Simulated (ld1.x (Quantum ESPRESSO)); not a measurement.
## carbon RRKJ: all-electron and pseudo phase curves

| Property | Result |
| --- | --- |
| Element | C (Z = 6) |
| Generator | ld1.x (Quantum ESPRESSO) 7.5 |
| Type | norm-conserving RRKJ (Kleinman–Bylander form) |
| Functional | PBE |
| Relativity | scalar-relativistic |
| Frozen core | [He] |
| Valence charge | 4 |
| Reference configuration | 2s2 2p2 |
| Partial waves | 2p (bound): rc 2.55 bohr; 3d channel at 0.2 Ry: rc 2.60 bohr; 2s (bound): rc 1.05 bohr |
| Local potential | the s channel |
| Core correction | a·sin(br)/r model core inside 0.55 bohr |

The phase is arctan(r·u′/u) with u = r·R(r), unwrapped; energies in Ry, scanned from -3 to 5 Ry. A pole is an energy at which the radial function vanishes at the test radius. The pseudo phase is shifted by a multiple of π to meet the all-electron one at the reference energy, and phase errors are pseudo minus all-electron; the curves can meet again beyond the range given. Levels narrower than the energy grid can be missing from the lists of poles.

**Question.** For each channel, where are the poles, and over which energies does the pseudopotential scatter like the atom?

**Answer.**

| channel | radius (bohr) | reference energy (Ry) | poles, all-electron | poles, pseudo | unbroken range about the reference energy with phases within 0.05 rad | phase error 1 Ry above the reference energy (rad) |
| --- | --- | --- | --- | --- | --- | --- |
| s | 2.86 | -1.01 | -0.80, 3.72 | -0.80, 3.67 | the whole range | -0.001 |
| p | 2.86 | -0.39 | -0.11, 3.69 | -0.11, 4.42 | below 0.9 | +0.023 |
| d | 2.86 | 0.20 | 2.58 | 2.62 | below 3.9 | +0.007 |

Phases in the p channel:

| E (Ry) | all-electron | pseudo |
| --- | --- | --- |
| -3.00 | 1.362 | 1.362 |
| -2.76 | 1.352 | 1.352 |
| -2.52 | 1.340 | 1.341 |
| -2.28 | 1.327 | 1.327 |
| -2.04 | 1.310 | 1.310 |
| -1.80 | 1.288 | 1.289 |
| -1.56 | 1.260 | 1.261 |
| -1.32 | 1.219 | 1.220 |
| -1.08 | 1.152 | 1.154 |
| -0.84 | 1.013 | 1.016 |
| -0.60 | 0.511 | 0.517 |
| -0.36 | -1.106 | -1.106 |
| -0.12 | -1.565 | -1.561 |
| 0.12 | -1.716 | -1.709 |
| 0.36 | -1.814 | -1.802 |
| 0.60 | -1.911 | -1.888 |
| 0.84 | -2.035 | -1.991 |
| 1.08 | -2.236 | -2.140 |
| 1.32 | -2.622 | -2.393 |
| 1.56 | -3.311 | -2.861 |
| 1.80 | -3.928 | -3.515 |
| 2.04 | -4.244 | -3.993 |
| 2.28 | -4.408 | -4.248 |
| 2.52 | -4.506 | -4.391 |
| 2.76 | -4.572 | -4.480 |
| 3.00 | -4.620 | -4.541 |
| 3.24 | -4.657 | -4.587 |
| 3.48 | -4.689 | -4.622 |
| 3.72 | -4.716 | -4.650 |
| 3.96 | -4.741 | -4.674 |
| 4.20 | -4.766 | -4.695 |
| 4.44 | -4.790 | -4.714 |
| 4.68 | -4.817 | -4.731 |
| 4.92 | -4.847 | -4.748 |

The run behind this needed 3.5 s on one thread (processor not recorded).
